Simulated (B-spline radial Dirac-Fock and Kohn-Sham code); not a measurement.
# The free oganesson atom: differential elastic cross section for electrons at 50.2 eV

Method: relativistic (Dirac) partial waves in the static field of the Dirac-Fock atom with Furness-McCarthy exchange, without polarisation or absorption potentials. Computed with a radial atomic solver. Below a few hundred eV the neglected polarisation potential matters, most of all at small angles.

The run's input, task.json:

```json
{"items": [{
  "Z": 118,
  "q": 0,
  "cfg": [[1, 0, 2], [2, 0, 2], [2, 1, 6], [3, 0, 2], [3, 1, 6], [3, 2, 10], [4, 0, 2], [4, 1, 6], [4, 2, 10], [4, 3, 14], [5, 0, 2], [5, 1, 6], [5, 2, 10], [5, 3, 14], [6, 0, 2], [6, 1, 6], [6, 2, 10], [7, 0, 2], [7, 1, 6]],
  "A": 295,
  "rrms": 6.1352,
  "do": "elastic",
  "energies": [[50.2, 0]],
  "theta": [5, 10, 15, 20, 25, 30, 35, 40, 45, 50, 55, 60, 65, 70, 75, 80, 85, 90, 95, 100, 105, 110, 115, 120, 125, 130, 135, 140, 145, 150, 155, 160, 165, 170, 175]
}]}
```

Command: `python xray2_run.py task.json out`

```csv
θ (°),dσ/dΩ (a₀²/sr),Sherman function
5,51.3,-0.010
10,39.7,-0.023
15,25.9,-0.045
20,14.2,-0.084
25,6.85,-0.149
30,3.47,-0.191
35,2.83,-0.063
40,3.47,0.104
45,4.33,0.203
50,4.80,0.272
55,4.69,0.337
60,4.11,0.408
65,3.31,0.479
70,2.56,0.519
75,2.03,0.464
80,1.78,0.277
85,1.75,0.022
90,1.83,-0.200
95,1.92,-0.355
100,1.97,-0.448
105,1.97,-0.488
110,1.97,-0.478
115,1.96,-0.427
120,1.94,-0.352
125,1.87,-0.274
130,1.70,-0.202
135,1.45,-0.136
140,1.19,-0.071
145,1.04,-0.003
150,1.14,0.042
155,1.60,0.045
160,2.40,0.033
165,3.41,0.020
170,4.41,0.012
175,5.14,0.005
```

The total elastic cross section is 43.4 a₀², the first transport cross section 26.6 a₀² and the second, weighted with (3/2) sin²θ, 30.8 a₀². The mean deflection is ⟨1 − cos θ⟩ = 0.612, and 27 % of the collisions scatter beyond 90°.

On this grid of angles the cross section has minima near 35°, 85°, 145°, from interference among the few low partial waves with large phase shifts.

Phase shifts modulo π (rad) for κ = −1 to −5: -0.163, -0.161, -0.207, -1.186, 0.884.
